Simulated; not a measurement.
**Nudged elastic band run: AlBH5NS**

The input (input.yaml):

```yaml
crystal:
  periodic: [false, false, false]
  atoms:
    - { symbol: B, position_ang: [-1.798667, 0.910831, 0.040525] }
    - { symbol: S, position_ang: [-1.059086, 0.312642, 1.559253] }
    - { symbol: Al, position_ang: [0.922656, -0.470148, 0.888032] }
    - { symbol: "N", position_ang: [1.303537, -0.681389, -0.825446] }
    - { symbol: H, position_ang: [-2.897382, 1.39599, 0.126468] }
    - { symbol: H, position_ang: [-1.238107, 0.847161, -1.025065] }
    - { symbol: H, position_ang: [1.9745, -0.860609, 1.992579] }
    - { symbol: H, position_ang: [2.19571, -1.025501, -1.169387] }
    - { symbol: H, position_ang: [0.685239, -0.475277, -1.60406] }
basis:
  gaussian: { orbitals: def2-SVP }
hamiltonian:
  xc: b3lyp
neb:
  order_check: false
  images: 9
  f_tol: 0.05
  max_iterations: 60
  final_atoms:
    - { symbol: B, position_ang: [-1.90655947, 1.0138289, 0.35826333] }
    - { symbol: S, position_ang: [-1.57466922, -0.72839764, 0.12686475] }
    - { symbol: Al, position_ang: [0.61875382, -0.42536797, 0.40884746] }
    - { symbol: "N", position_ang: [1.69515821, -1.00621897, -0.87153861] }
    - { symbol: H, position_ang: [-1.02140641, 1.79223472, 0.6341498] }
    - { symbol: H, position_ang: [-3.03634595, 1.40799208, 0.22927109] }
    - { symbol: H, position_ang: [1.20735432, 0.27385741, 1.6881868] }
    - { symbol: H, position_ang: [2.70707474, -0.91007558, -0.86199334] }
    - { symbol: H, position_ang: [1.39903997, -1.46415297, -1.72915229] }
  initial_path:
    images:
      - { positions_ang: [[-1.798667, 0.910831, 0.040525], [-1.059086, 0.312642, 1.559253], [0.922656, -0.470148, 0.888032], [1.303537, -0.681389, -0.825446], [-2.897382, 1.39599, 0.126468], [-1.238107, 0.847161, -1.025065], [1.9745, -0.860609, 1.992579], [2.19571, -1.025501, -1.169387], [0.685239, -0.475277, -1.60406]] }
      - { positions_ang: [[-1.77383057, 0.88912287, 0.0374368], [-1.10979176, 0.07176, 1.36837705], [0.91278704, -0.4581101, 0.8463641], [1.4567315, -0.6765693, -0.82978287], [-2.70867606, 1.45563567, 0.25733999], [-1.33922555, 0.89858972, -1.04831445], [1.89398217, -0.65577808, 2.0035079], [2.14438718, -1.15122569, -1.16061128], [0.61203604, -0.41972507, -1.49141824]] }
      - { positions_ang: [[-1.74899414, 0.86741474, 0.03434861], [-1.16049753, -0.16912201, 1.1775011], [0.90291809, -0.4460722, 0.8046962], [1.60992601, -0.67174961, -0.83411974], [-2.51997011, 1.51528134, 0.38821197], [-1.44034409, 0.95001844, -1.07156389], [1.81346434, -0.45094716, 2.01443679], [2.09306436, -1.27695039, -1.15183555], [0.53883309, -0.36417315, -1.37877648]] }
      - { positions_ang: [[-1.72415771, 0.84570661, 0.03126041], [-1.21120329, -0.41000401, 0.98662515], [0.89304913, -0.4340343, 0.7630283], [1.76312051, -0.66692991, -0.83845661], [-2.33126417, 1.57492701, 0.51908396], [-1.54146264, 1.00144715, -1.09481334], [1.7329465, -0.24611624, 2.02536569], [2.04174154, -1.40267508, -1.14305983], [0.46563013, -0.30862122, -1.26613472]] }
      - { positions_ang: [[-1.69932128, 0.82399848, 0.02817221], [-1.26190906, -0.65088602, 0.79574919], [0.88318018, -0.4219964, 0.7213604], [1.91631502, -0.66211022, -0.84279348], [-2.14255823, 1.63457268, 0.64995594], [-1.64258119, 1.05287587, -1.11806279], [1.65242867, -0.04128532, 2.03629458], [1.99041872, -1.52839978, -1.1342841], [0.39242718, -0.2530693, -1.15349296]] }
      - { positions_ang: [[-1.67448486, 0.80229035, 0.02508401], [-1.31261482, -0.89176802, 0.60487324], [0.87331122, -0.4099585, 0.67969249], [2.06950952, -0.65729052, -0.84713035], [-1.95385228, 1.69421835, 0.78082793], [-1.74369974, 1.10430459, -1.14131223], [1.57191084, 0.1635456, 2.04722348], [1.93909589, -1.65412447, -1.12550838], [0.31922422, -0.19751737, -1.0408512]] }
      - { positions_ang: [[-1.72089978, 0.84459806, 0.09171988], [-1.3650257, -0.85909395, 0.50927155], [0.82239974, -0.4130404, 0.62552349], [1.99463926, -0.72707621, -0.852012], [-1.76736311, 1.71382162, 0.7514923], [-2.00222898, 1.16504209, -0.86719557], [1.49899954, 0.18560797, 1.97541614], [2.09269166, -1.50531469, -1.07280537], [0.53518737, -0.45084449, -1.17851142]] }
      - { positions_ang: [[-1.7673147, 0.88690577, 0.15835574], [-1.41743658, -0.82641987, 0.41366985], [0.77148826, -0.41612229, 0.57135448], [1.919769, -0.7968619, -0.85689366], [-1.58087393, 1.7334249, 0.72215668], [-2.26075822, 1.22577959, -0.5930789], [1.42608823, 0.20767033, 1.90360881], [2.24628743, -1.35650491, -1.02010236], [0.75115052, -0.70417161, -1.31617163]] }
      - { positions_ang: [[-1.81372963, 0.92921348, 0.2249916], [-1.46984746, -0.79374579, 0.31806815], [0.72057678, -0.41920418, 0.51718548], [1.84489874, -0.86664759, -0.86177531], [-1.39438476, 1.75302817, 0.69282105], [-2.51928747, 1.28651709, -0.31896224], [1.35317693, 0.22973269, 1.83180147], [2.3998832, -1.20769513, -0.96739935], [0.96711367, -0.95749873, -1.45383185]] }
      - { positions_ang: [[-1.86014455, 0.97152119, 0.29162747], [-1.52225834, -0.76107171, 0.22246645], [0.6696653, -0.42228608, 0.46301647], [1.77002847, -0.93643328, -0.86665696], [-1.20789558, 1.77263145, 0.66348542], [-2.77781671, 1.34725458, -0.04484558], [1.28026562, 0.25179505, 1.75999414], [2.55347897, -1.05888536, -0.91469635], [1.18307682, -1.21082585, -1.59149207]] }
      - { positions_ang: [[-1.90655947, 1.0138289, 0.35826333], [-1.57466922, -0.72839764, 0.12686475], [0.61875382, -0.42536797, 0.40884746], [1.69515821, -1.00621897, -0.87153861], [-1.02140641, 1.79223472, 0.6341498], [-3.03634595, 1.40799208, 0.22927109], [1.20735432, 0.27385741, 1.6881868], [2.70707474, -0.91007558, -0.86199334], [1.39903997, -1.46415297, -1.72915229]] }
```

Launched with:

```bash
$ dft run input.yaml --threads 2 --pin off --max-ram 3072MiB --backend cpu --events-out ev --progress --plain --runs-dir out
```

Output, in part (warnings, iteration lines, the closing report on the highest movable image, with atoms numbered from 0):

```
NEB end point (image 0): max|allowed force component| = 1.601e-2 eV/Å (the criterion of neb.relax_end_points is 1.000e-2)
NEB end point (image 10): max|allowed force component| = 1.101e-2 eV/Å (the criterion of neb.relax_end_points is 1.000e-2)
NEB iter   1: max|band force component| = 5.223e1 eV/Å  barrier→ = 10.4589 eV  barrier← = 10.4899 eV  Δτ_max = 0.2000 Å  (303 SCF iters)
NEB iter   2: max|band force component| = 7.438e0 eV/Å  barrier→ = 3.9559 eV  barrier← = 3.9869 eV  Δτ_max = 0.2000 Å  (289 SCF iters)
NEB iter   3: max|band force component| = 6.153e0 eV/Å  barrier→ = 2.5117 eV  barrier← = 2.5427 eV  Δτ_max = 0.2000 Å  (280 SCF iters)
NEB iter   4: max|band force component| = 2.517e0 eV/Å  barrier→ = 1.7139 eV  barrier← = 1.7449 eV  Δτ_max = 0.2000 Å  (267 SCF iters)
NEB iter   5: max|band force component| = 1.402e0 eV/Å  barrier→ = 1.3022 eV  barrier← = 1.3332 eV  Δτ_max = 0.2000 Å  (262 SCF iters)
NEB iter   6: max|band force component| = 1.176e0 eV/Å  barrier→ = 0.9672 eV  barrier← = 0.9982 eV  Δτ_max = 0.1955 Å  (260 SCF iters)
NEB iter   7: max|band force component| = 9.152e-1 eV/Å  barrier→ = 0.8290 eV  barrier← = 0.8600 eV  Δτ_max = 0.1964 Å  (261 SCF iters)
NEB iter   8: max|band force component| = 1.198e0 eV/Å  barrier→ = 0.7132 eV  barrier← = 0.7442 eV  Δτ_max = 0.1019 Å  (262 SCF iters)
NEB iter   9: max|band force component| = 2.149e0 eV/Å  barrier→ = 0.6440 eV  barrier← = 0.6750 eV  Δτ_max = 0.0505 Å  (262 SCF iters)
NEB iter  10: max|band force component| = 4.153e-1 eV/Å  barrier→ = 0.6094 eV  barrier← = 0.6404 eV  CI = image 5  Δτ_max = 0.1006 Å  (262 SCF iters)
NEB iter  11: max|band force component| = 3.641e-1 eV/Å  barrier→ = 0.5563 eV  barrier← = 0.5873 eV  CI = image 5  Δτ_max = 0.0997 Å  (262 SCF iters)
NEB iter  12: max|band force component| = 2.974e-1 eV/Å  barrier→ = 0.5227 eV  barrier← = 0.5537 eV  CI = image 5  Δτ_max = 0.1004 Å  (262 SCF iters)
NEB iter  13: max|band force component| = 1.808e-1 eV/Å  barrier→ = 0.5182 eV  barrier← = 0.5491 eV  CI = image 5  Δτ_max = 0.1000 Å  (261 SCF iters)
NEB iter  14: max|band force component| = 1.898e-1 eV/Å  barrier→ = 0.5247 eV  barrier← = 0.5557 eV  CI = image 5  Δτ_max = 0.0501 Å  (262 SCF iters)
NEB iter  15: max|band force component| = 1.643e-1 eV/Å  barrier→ = 0.5210 eV  barrier← = 0.5520 eV  CI = image 5  Δτ_max = 0.0502 Å  (243 SCF iters)
NEB iter  16: max|band force component| = 1.622e-1 eV/Å  barrier→ = 0.5157 eV  barrier← = 0.5467 eV  CI = image 5  Δτ_max = 0.0501 Å  (258 SCF iters)
NEB iter  17: max|band force component| = 1.373e-1 eV/Å  barrier→ = 0.5094 eV  barrier← = 0.5404 eV  CI = image 5  Δτ_max = 0.0502 Å  (265 SCF iters)
NEB iter  18: max|band force component| = 2.539e-1 eV/Å  barrier→ = 0.5029 eV  barrier← = 0.5339 eV  CI = image 5  Δτ_max = 0.0251 Å  (266 SCF iters)
NEB iter  19: max|band force component| = 1.676e-1 eV/Å  barrier→ = 0.4995 eV  barrier← = 0.5305 eV  CI = image 5  Δτ_max = 0.0251 Å  (268 SCF iters)
NEB iter  20: max|band force component| = 1.569e-1 eV/Å  barrier→ = 0.4962 eV  barrier← = 0.5272 eV  CI = image 5  Δτ_max = 0.0250 Å  (254 SCF iters)
NEB iter  21: max|band force component| = 1.114e-1 eV/Å  barrier→ = 0.4929 eV  barrier← = 0.5239 eV  CI = image 5  Δτ_max = 0.0250 Å  (255 SCF iters)
NEB iter  22: max|band force component| = 7.870e-2 eV/Å  barrier→ = 0.4895 eV  barrier← = 0.5205 eV  CI = image 5  Δτ_max = 0.0501 Å  (245 SCF iters)
NEB iter  23: max|band force component| = 7.996e-2 eV/Å  barrier→ = 0.4826 eV  barrier← = 0.5136 eV  CI = image 5  Δτ_max = 0.0501 Å  (253 SCF iters)
NEB iter  24: max|band force component| = 8.640e-2 eV/Å  barrier→ = 0.4759 eV  barrier← = 0.5069 eV  CI = image 5  Δτ_max = 0.0502 Å  (253 SCF iters)
NEB iter  25: max|band force component| = 8.784e-2 eV/Å  barrier→ = 0.4693 eV  barrier← = 0.5003 eV  CI = image 5  Δτ_max = 0.0502 Å  (266 SCF iters)
NEB iter  26: max|band force component| = 4.871e-1 eV/Å  barrier→ = 0.4630 eV  barrier← = 0.4940 eV  CI = image 5  Δτ_max = 0.0251 Å  (259 SCF iters)
NEB iter  27: max|band force component| = 2.249e-1 eV/Å  barrier→ = 0.4599 eV  barrier← = 0.4909 eV  CI = image 5  Δτ_max = 0.0505 Å  (262 SCF iters)
NEB iter  28: max|band force component| = 1.643e-1 eV/Å  barrier→ = 0.4541 eV  barrier← = 0.4851 eV  CI = image 5  Δτ_max = 0.0501 Å  (265 SCF iters)
NEB iter  29: max|band force component| = 1.076e-1 eV/Å  barrier→ = 0.4488 eV  barrier← = 0.4798 eV  CI = image 5  Δτ_max = 0.0501 Å  (265 SCF iters)
NEB iter  30: max|band force component| = 8.867e-2 eV/Å  barrier→ = 0.4443 eV  barrier← = 0.4753 eV  CI = image 5  Δτ_max = 0.1001 Å  (265 SCF iters)
NEB iter  31: max|band force component| = 6.825e-2 eV/Å  barrier→ = 0.4393 eV  barrier← = 0.4703 eV  CI = image 5  Δτ_max = 0.1001 Å  (256 SCF iters)
NEB iter  32: max|band force component| = 7.026e-2 eV/Å  barrier→ = 0.4362 eV  barrier← = 0.4672 eV  CI = image 5  Δτ_max = 0.0501 Å  (257 SCF iters)
NEB iter  33: max|band force component| = 9.552e-2 eV/Å  barrier→ = 0.4345 eV  barrier← = 0.4655 eV  CI = image 5  Δτ_max = 0.0251 Å  (257 SCF iters)
NEB iter  34: max|band force component| = 2.595e-1 eV/Å  barrier→ = 0.4336 eV  barrier← = 0.4646 eV  CI = image 5  Δτ_max = 0.0125 Å  (258 SCF iters)
NEB iter  35: max|band force component| = 1.131e-1 eV/Å  barrier→ = 0.4331 eV  barrier← = 0.4641 eV  CI = image 5  Δτ_max = 0.0250 Å  (245 SCF iters)
NEB iter  36: max|band force component| = 8.087e-2 eV/Å  barrier→ = 0.4321 eV  barrier← = 0.4631 eV  CI = image 5  Δτ_max = 0.0251 Å  (264 SCF iters)
NEB iter  37: max|band force component| = 5.796e-2 eV/Å  barrier→ = 0.4314 eV  barrier← = 0.4624 eV  CI = image 5  Δτ_max = 0.0251 Å  (257 SCF iters)
NEB iter  38: max|band force component| = 4.365e-2 eV/Å  barrier→ = 0.4307 eV  barrier← = 0.4617 eV  CI = image 5  Δτ_max = 0.0000 Å  (500 SCF iters)
Total energy: -19675.90169264 eV, -723.0760503994 hartree
Atom 0 at    -1.728591     0.839356    -0.083323 Å, force     0.003995    -0.005640     0.003844 eV/Å
Atom 1 at    -1.359427    -0.183368     1.383083 Å, force     0.007148     0.008336    -0.008916 eV/Å
Atom 2 at     0.747232    -0.639167     0.937001 Å, force     0.007883    -0.001275    -0.012505 eV/Å
Atom 3 at     1.360068    -0.452922    -0.716424 Å, force    -0.019413     0.001710     0.010815 eV/Å
Atom 4 at    -1.515533     2.025514    -0.053563 Å, force    -0.002793     0.002415    -0.002219 eV/Å
Atom 5 at    -2.218934     0.338187    -1.065029 Å, force    -0.008090    -0.003362     0.005765 eV/Å
Atom 6 at     1.671363    -1.133049     2.108367 Å, force    -0.002819    -0.003558     0.000249 eV/Å
Atom 7 at     2.332208    -0.579638    -0.984958 Å, force     0.002489    -0.001708     0.005957 eV/Å
Atom 8 at     0.800015    -0.261214    -1.542254 Å, force     0.011601     0.003082    -0.002990 eV/Å
Dipole moment:     0.331484    -0.013318    -0.346577 e Å
```

The forces met the threshold. A structure lower than the last end lies on the path between it and the top, so the climb from that side starts below the end, which may itself be a saddle point or a shallow side well. A vibrational analysis at the climbing image gives one clearly imaginary mode, 348i cm⁻¹: a first-order saddle point.

Final band:

```json
{"image": "0", "path coordinate (Å)": "0.00", "energy (eV)": "0.00"}
{"image": "1", "path coordinate (Å)": "0.52", "energy (eV)": "0.00"}
{"image": "2", "path coordinate (Å)": "1.04", "energy (eV)": "0.05"}
{"image": "3", "path coordinate (Å)": "1.56", "energy (eV)": "0.19"}
{"image": "4", "path coordinate (Å)": "2.08", "energy (eV)": "0.35"}
{"image": "5", "path coordinate (Å)": "2.60", "energy (eV)": "0.43"}
{"image": "6", "path coordinate (Å)": "3.55", "energy (eV)": "0.21"}
{"image": "7", "path coordinate (Å)": "4.50", "energy (eV)": "0.03"}
{"image": "8", "path coordinate (Å)": "5.45", "energy (eV)": "0.01"}
{"image": "9", "path coordinate (Å)": "6.41", "energy (eV)": "-0.05"}
{"image": "10", "path coordinate (Å)": "7.36", "energy (eV)": "-0.03"}
```

Run time: 12 min on 2 threads of Intel(R) Xeon(R) Platinum 8259CL CPU @ 2.50GHz (Skylake/Cascade Lake), on a shared host, peak memory 0.21 GiB.
